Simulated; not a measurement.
Rn74+, configuration [Ne] 3s2. Method: scalar-relativistic Kohn-Sham, r2SCAN, spin-polarised, spherical densities, finite nucleus; meta-GGA in the generalised Kohn-Sham scheme; Fermi nuclear charge, rms radius 5.6915 fm; computed with a radial shooting solver on a logarithmic mesh with Libxc functionals.

Normalised radial functions P(r) = r R(r), r in bohr:

r,2s,3p
0.001373,1.2116,0.0304
0.001523,1.2937,0.0360
0.001703,1.3857,0.0432
0.00189,1.4737,0.0510
0.002097,1.5637,0.0604
0.002346,1.6619,0.0723
0.002603,1.7532,0.0854
0.002888,1.8435,0.1008
0.00323,1.9376,0.1204
0.003585,2.0202,0.1419
0.004009,2.1013,0.1691
0.004449,2.1666,0.1988
0.004936,2.2192,0.2333
0.005521,2.2575,0.2767
0.006127,2.2720,0.3234
0.006798,2.2618,0.3771
0.007604,2.2179,0.4435
0.008437,2.1414,0.5139
0.009362,2.0254,0.5931
0.01047,1.8511,0.6888
0.01162,1.6387,0.7874
0.013,1.3516,0.9035
0.01442,1.0286,1.0195
0.016,0.6511,1.1418
0.0179,0.1861,1.2773
0.01986,-0.2945,1.4027
0.02204,-0.8133,1.5222
0.02465,-1.4001,1.6367
0.02735,-1.9533,1.7208
0.03059,-2.5339,1.7763
0.03394,-3.0341,1.7832
0.03766,-3.4709,1.7355
0.04212,-3.8418,1.6097
0.04674,-4.0701,1.4136
0.05186,-4.1691,1.1344
0.05801,-4.1209,0.7393
0.06437,-3.9339,0.2907
0.07142,-3.6231,-0.2218
0.07989,-3.1776,-0.8176
0.08864,-2.6963,-1.3770
0.09915,-2.1498,-1.9396
0.11,-1.6569,-2.3785
0.1221,-1.2113,-2.6950
0.1365,-0.8103,-2.8636
0.1515,-0.5226,-2.8449
0.1681,-0.3144,-2.6644
0.188,-0.1667,-2.3218
0.2086,-0.0845,-1.9143
0.2315,-0.0389,-1.4763
0.259,-0.0150,-1.0294
0.2873,-0.0055,-0.6789
0.3214,-0.0016,-0.3939
0.3566,-0.0004,-0.2155
0.3957,-0.0001,-0.1062
0.4426,0.0000,-0.0437
0.4911,0.0000,-0.0168

2s: eigenvalue -24674 eV, 1 radial node at r = 0.0187 bohr, <r> = 0.0624 bohr, 90 % of the charge inside 0.0970 bohr. 3p (empty): eigenvalue -9308.9 eV, 1 radial node at r = 0.0684 bohr, <r> = 0.150 bohr, 90 % of the charge inside 0.222 bohr.

Timing: the calculation behind this took 0.08 s of wall time on one thread (processor not recorded).
